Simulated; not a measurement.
Molecule: C6H8 (charge 0, singlet). SMILES: C1CC2=C1CC2

Atoms: C1, C2, C3, C4, C5, C6, H7, H8, H9, H10, H11, H12, H13, H14. Bonds: C1-C2, C1-C4, C1-H7, C1-H8, C2-C3, C2-H9, C2-H10, C3-C4, C3-C6, C4-C5, C5-C6, C5-H11, C5-H12, C6-H13, C6-H14.

Optimised bond lengths (Å) and angles (degrees) at several levels: r2SCAN/def2-TZVP with the program; PBE0/def2-TZVP with the program; wB97X-V/def2-TZVP with the program.

```tsv
coordinate	r2SCAN/def2-TZVP	PBE0/def2-TZVP	wB97X-V/def2-TZVP
C1-C2	1.599	1.591	1.595
C1-C4	1.526	1.520	1.528
C1-H7	1.094	1.094	1.094
C3-C4	1.317	1.313	1.312
C2-C1-C4	84.7	84.8	84.7
C2-C1-H7	114.3	114.4	114.4
C4-C1-H7	116.7	116.6	116.5
H7-C1-H8	108.7	108.6	109.0
C1-C4-C3	95.3	95.2	95.3
```
